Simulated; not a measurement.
Reactions of CH$_{6}$BGaO, SMILES `BC[O][GaH2]`.

Calculated with an electronic-structure code (gas phase, PBE0-D4/def2-TZVP geometries, no zero-point term in ΔE). CCSD(T)/CBS is the MP2 limit (def2-TZVPP, def2-QZVPP) plus CCSD(T) − MP2 in def2-TZVPP, frozen cores. This one scheme is used for every species. Triplets are unrestricted, without spin–orbit coupling. For Ga outer-core shells are correlated without core-valence functions, which leaves a few kJ/mol of doubt a bond. Scalar relativity is left out up to krypton. One conformer a species, not always the lowest. Close contacts that the SMILES don't draw, and that count in the energies: O···B 1.68 Å in `BCO`.

Q: Order these by ΔE at CCSD(T)/CBS, lowest first. (An estimate is asked.)
A. `BC[O][GaH2]` + `CCO` → `CC[O][GaH2]` + `BCO`
B. `BC[O][GaH2]` + `CS[SiH2]O` → `BO[SiH2]SC` + `C[O][GaH2]`
C. `BC[O][GaH2]` + `CC(O)[SiH3]` → `BOC(C)[SiH3]` + `C[O][GaH2]`
D. `BC[O][GaH2]` + `FCS` → `BCSCF` + `[OH][GaH2]`
E. `BC[O][GaH2]` + NH₃ → `NC[O][GaH2]` + BH₃
F. `BC[O][GaH2]` + `N#CO` → `N#C[O][GaH2]` + `BCO`
G. `BC[O][GaH2]` → `B[O][GaH2]` + `[CH2]` (triplet)
H. `BC[O][GaH2]` + `C[SiH2]O` → `C[SiH2][O][GaH2]` + `BCO`

A: C (-36.3 kcal/mol), B (-32.2 kcal/mol), D (-15.3 kcal/mol), F (-9.2 kcal/mol), H (-4.7 kcal/mol), A (+0.4 kcal/mol), E (+10.9 kcal/mol), G (+57.8 kcal/mol).

Largest T1 diagnostic: 0.016, for `B[O][GaH2]`.

Wall-clock times of runs on species here (3 to 14 atoms): PBE0-D4/def2-TZVPP single point (21 runs), 0.45 to 6 s each; PBE0-D4/def2-TZVP vibrational analysis (18 runs), 1.9 s to 3 min each. They ran on 2 to 4 threads of various AMD EPYC, Arm Neoverse and Intel Xeon processors (where recorded). Some hosts were shared with other jobs. The program was a development build.
